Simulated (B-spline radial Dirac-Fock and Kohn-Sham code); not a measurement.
Form factor and incoherent scattering function of No⁴⁴⁺

System: nobelium as No⁴⁴⁺, configuration 1s2 2s2 2p6 3s2 3p6 3d10 4s2 4p6 4d10 4f12.

Level of theory: Dirac-Fock densities; an atomic code on a B-spline grid. f₀ is the Fourier transform of the spherical electron density, S the Waller-Hartree incoherent function, and s = sin θ/λ.

| s (Å⁻¹) | f₀ | S |
| --- | --- | --- |
| 0 | 58.000 | 0.000 |
| 0.05 | 57.943 | 0.040 |
| 0.1 | 57.772 | 0.160 |
| 0.15 | 57.490 | 0.358 |
| 0.2 | 57.097 | 0.632 |
| 0.25 | 56.598 | 0.978 |
| 0.3 | 55.997 | 1.394 |
| 0.35 | 55.298 | 1.874 |
| 0.4 | 54.507 | 2.414 |
| 0.45 | 53.631 | 3.008 |
| 0.5 | 52.676 | 3.649 |
| 0.6 | 50.559 | 5.052 |
| 0.7 | 48.219 | 6.576 |
| 0.8 | 45.720 | 8.173 |
| 0.9 | 43.125 | 9.804 |
| 1 | 40.496 | 11.436 |
| 1.1 | 37.888 | 13.041 |
| 1.2 | 35.349 | 14.601 |
| 1.4 | 30.629 | 17.548 |
| 1.6 | 26.548 | 20.250 |
| 1.8 | 23.188 | 22.729 |
| 2 | 20.525 | 25.027 |
| 2.5 | 16.245 | 30.167 |
| 3 | 13.872 | 34.525 |
| 3.5 | 12.117 | 38.067 |
| 4 | 10.513 | 40.859 |
| 5 | 7.788 | 44.876 |
| 6 | 6.066 | 47.679 |

f₀ starts at the number of electrons, 58, and has fallen to half at s ≈ 1.48 Å⁻¹. The sum of ⟨r²⟩ over the electrons is 3.097 bohr².

Values without a named source are computed, but for edge energies of neutral atoms, which are taken from tables.
